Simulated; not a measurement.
Two isomers of C3H6ClNSi: A = `C[Si]1(Cl)CC1=N`, B = `C=C/C(Cl)=N/[SiH3]`.

Program: an electronic-structure code. Geometries: PBE0-D4/def2-TZVP. ΔE: electronic, gas phase. CCSD(T)/CBS is the MP2 limit (def2-TZVPP, def2-QZVPP) plus CCSD(T) − MP2 in def2-TZVPP, frozen cores. Functionals use def2-TZVPP. B3LYP here is the variant with VWN-RPA as its local correlation; programs differ in this. Each species was taken in one conformer, which may not be the lowest.

A:

Z-matrix (Å, degrees):
```
C
Si 1 1.851
H 1 1.092 2 110.3
H 1 1.092 2 110.8 3 -120.1
H 1 1.092 2 109.6 3 119.8
Cl 2 2.049 1 111.5 3 60.3
C 2 1.855 1 122.0 3 -86.7
C 2 1.839 1 124.1 3 -145.6
H 7 1.090 2 120.9 1 146.0
H 7 1.091 2 120.1 1 -2.5
N 8 1.256 2 162.1 1 -76.8
H 11 1.021 8 110.7 2 0.3
```

B:

```xyz
12

C     1.1298   -0.6950    2.3202
C     0.4397    0.1377    1.5505
C     0.0871   -0.0720    0.1472
Cl    0.6729   -1.6222   -0.5444
N    -0.5645    0.7448   -0.5274
Si   -1.0587    0.6369   -2.1946
H     1.5021   -1.6405    1.9460
H     1.3383   -0.4432    3.3528
H     0.0696    1.0835    1.9319
H     0.1322    0.5460   -3.0779
H    -1.8153    1.8709   -2.5086
H    -1.9332   -0.5470   -2.3958
```

Problem. Which is lower in electronic energy at CCSD(T)/CBS, and by how much? (An estimate is asked.)

Solution. The calculation gave: A, by 10.3 kcal/mol.

Problem. Give E(B) − E(A) in kcal/mol with B3LYP-D4, CCSD(T)/def2-TZVPP, PBE-D4, HF/def2-TZVPP, CCSD/def2-TZVPP, ωB97M-V, MP2/def2-TZVPP. (Estimate.)

Solution. Computed: B3LYP-D4 7.1, CCSD(T)/def2-TZVPP 9.5, PBE-D4 12.7, HF/def2-TZVPP 3.7, CCSD/def2-TZVPP 10.1, ωB97M-V 12.9, MP2/def2-TZVPP 10.7. None reverses the order clearly.

Largest T1 diagnostic: 0.013.

In def2-TZVPP, CCSD(T) changes the Hartree–Fock value by +5.8 kcal/mol (the triples alone add −0.6 kcal/mol) and MP2 changes it by +7.0 kcal/mol. From PBE to PBE0 (25 % exact exchange), in def2-TZVPP and without D4, E(B) − E(A) moves by +1.5 kcal/mol.

Wall times of runs on species here (12 atoms): PBE-D4/def2-TZVPP single point (2 runs), 3.5 to 3.7 s each; B3LYP-D4/def2-TZVPP single point (2 runs), 7.5 to 8 s each; B97M-V/def2-TZVPP single point, 14 s; MP2/def2-QZVPP single point (2 runs), 39 to 46 s each; PBE0-D4/def2-TZVP relaxation (2 runs), 69 to 84 s each; CCSD(T)/def2-TZVPP single point (2 runs), 6 to 6.2 min each. They ran on 4 threads of Arm Neoverse V1. The hosts were shared, and the program was a development build.
